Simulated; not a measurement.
Reaction (ligand exchange at the In–O bond): `C[N](C)[In]([NH2])[OH]` + NH₃ → `C[N](C)[In]([NH2])[NH2]` + H₂O

Isolated molecules relaxed with PBE0-D4/def2-TZVP; ΔE leaves out vibrations. CBS: MP2 limit from def2 TZ/QZ plus the TZ coupled-cluster correction, frozen cores. This one scheme is used for every species. DFT in def2-TZVPP. HSE06 is defined as in plane-wave codes. def2 core potentials past Kr. For In outer-core shells are correlated without core-valence functions, which leaves a few kJ/mol of doubt a bond. One conformer a species, not always the lowest.

Question: Is it downhill or uphill in electronic energy at CCSD(T)/CBS, and by how much? (Estimate.)

Answer: the program gave: Uphill: ΔE = +0.21 eV.

Question: What do these levels give: B97M-V, r2SCANh-D4, HSE06-D4, ωB97X-V, revPBE, r2SCANh, RPA@PBE/def2-TZVPP, HF/def2-SVP, CCSD/def2-TZVPP, CCSD(T)/def2-TZVPP, SCS-MP2/def2-QZVPP, MP2/CBS(def2)? (Best estimate.)

Answer: Computed: B97M-V 0.33, r2SCANh-D4 0.27, HSE06-D4 0.22, ωB97X-V 0.26, revPBE 0.30, r2SCANh 0.27, RPA@PBE/def2-TZVPP 0.23, HF/def2-SVP 0.29, CCSD/def2-TZVPP 0.22, CCSD(T)/def2-TZVPP 0.22, SCS-MP2/def2-QZVPP 0.23, MP2/CBS(def2) 0.20 eV.

Largest T1 diagnostic among the species: 0.015.

From BLYP to BHLYP (50 % exact exchange), in def2-TZVPP and without D4, ΔE moves by −0.07 eV. At CCSD(T), def2-SVP lies +0.07 eV from the extrapolated value and def2-TZVPP +0.01 eV.

Wall-clock times of runs on species here (3 to 16 atoms): CCSD(T)/def2-SVP single point (4 runs), 0.15 to 14 s each on 2 threads, plus one NVIDIA H100 GPU for 2 of the runs; PBE0-D4/def2-TZVP vibrational analysis (4 runs), 0.8 s to 2.5 min each on 2 threads, plus one NVIDIA H100 GPU for 2 of the runs. The processor was AMD EPYC 7R13 (where recorded). Some hosts and some GPUs were shared with other jobs. The program was a development build.
